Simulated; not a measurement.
GeC₆⁺, relaxed as a doublet with UKS PBE0-D4/def2-SVP, starting from the GFN1-xTB geometry. Force threshold 0.02 eV/Å.

The structure comes from a short search, and lower isomers may exist.

Start:

Cartesian coordinates in Å:
```
Ge 2.0100 1.2728 -1.0951
C -1.1550 0.2540 -0.7288
C 1.0107 0.1028 0.1907
C -1.6234 -0.5403 0.2094
C -0.8261 -1.0150 1.1248
C 0.1335 0.6235 -0.8135
C 0.4503 -0.6977 1.1125
```

```tsv
step	energy (eV)	largest force component (eV/Å)	SCF passes
1	-62696.3754	0.940	38
2	-62696.4077	0.376	39
3	-62696.4143	0.200	35
4	-62696.4154	0.091	35
5	-62696.4156	0.025	32
6	-62696.4158	0.084	35
7 (rejected)	-62696.1387	5.701	41
8	-62696.4168	0.307	42
9	-62696.4402	1.545	39
10	-62696.4561	1.818	40
11 (rejected)	-62696.3440	3.512	41
12	-62696.6517	1.065	39
13 (rejected)	-62696.6386	1.225	37
14	-62696.7018	0.289	30
15	-62696.7050	0.207	33
16	-62696.7058	0.217	32
17	-62696.7064	0.064	24
18	-62696.7065	0.015	25
```

Force components are those of the run's own axes.

End:

```xyz
7

Ge    2.001    1.271   -1.091
C    -1.200    0.288   -0.800
C     1.056    0.119    0.188
C    -1.411   -0.517    0.244
C    -0.882   -1.133    1.274
C     0.132    0.618   -0.811
C     0.303   -0.646    0.995
```

By distances, no bond broke or formed. The bond that changes most is Ge1–C3, from 2.01 to 1.96 Å (atoms count from 1).

No frequencies were taken in this run, so the end may be a saddle point.

Run time 46 s (4 threads of Arm Neoverse V1 on a shared host).
